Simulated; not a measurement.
Starting geometry of a relaxation: CH10Si3 (intended: SMILES C[SiH]([SiH3])[SiH3]), force-field geometry of the drawing.

```xyz
14

C      0.1349     1.7626    -0.6457
Si    -0.0583     0.3187     0.5203
Si    -1.8506    -0.8739    -0.0674
Si     1.7537    -0.9784     0.4002
H     -0.7675     2.4053    -0.5902
H      1.0285     2.3532    -0.3572
H      0.2585     1.3866    -1.6821
H     -0.2223     0.8129     1.8951
H     -3.0475    -0.0231     0.0043
H     -1.6751    -1.3643    -1.4423
H     -1.9971    -2.0152     0.8477
H      1.5967    -2.1195     1.3140
H      2.9393    -0.1967     0.7810
H      1.9069    -1.4682    -0.9776
```
Charge 0, spin multiplicity 1.

**Question.** Does this structure survive relaxation with PBE0/def2-TZVP, restricted, and what comes out?

**Answer.** After 6 energy evaluations the energy has fallen by 5.28 kcal/mol and the intended bonds are there. The end point (Cs): minimum.

Final geometry:
Bonds (Å): C1–Si2 1.885, C1–H5 1.092, C1–H6 1.092, C1–H7 1.092, Si2–Si3 2.344, Si2–Si4 2.344, Si2–H8 1.494, Si3–H9 1.490, Si3–H10 1.490, Si3–H11 1.488, Si4–H12 1.488, Si4–H13 1.490, Si4–H14 1.490; angles (°): Si2–C1–H5 110.7, Si2–C1–H6 110.7, Si2–C1–H7 110.9, H5–C1–H6 108.2, H5–C1–H7 108.2, H6–C1–H7 108.2, C1–Si2–Si3 111.3, C1–Si2–Si4 111.3, C1–Si2–H8 109.6, Si3–Si2–Si4 109.4, Si3–Si2–H8 107.6, Si4–Si2–H8 107.6, Si2–Si3–H9 111.1, Si2–Si3–H10 110.3, Si2–Si3–H11 110.7, H9–Si3–H10 108.0, H9–Si3–H11 108.4, H10–Si3–H11 108.3, Si2–Si4–H12 110.7, Si2–Si4–H13 111.1, Si2–Si4–H14 110.3, H12–Si4–H13 108.4, H12–Si4–H14 108.3, H13–Si4–H14 108.0.

Bonds are judged by distance (1.2 times the sum of covalent radii, 1.32 for bridging hydrogen, 1.5 where pieces are held stiffly; atoms across a flat four-ring of two O, N, S or halogen bridges, and doubly bridged s-block atoms, are not joined).
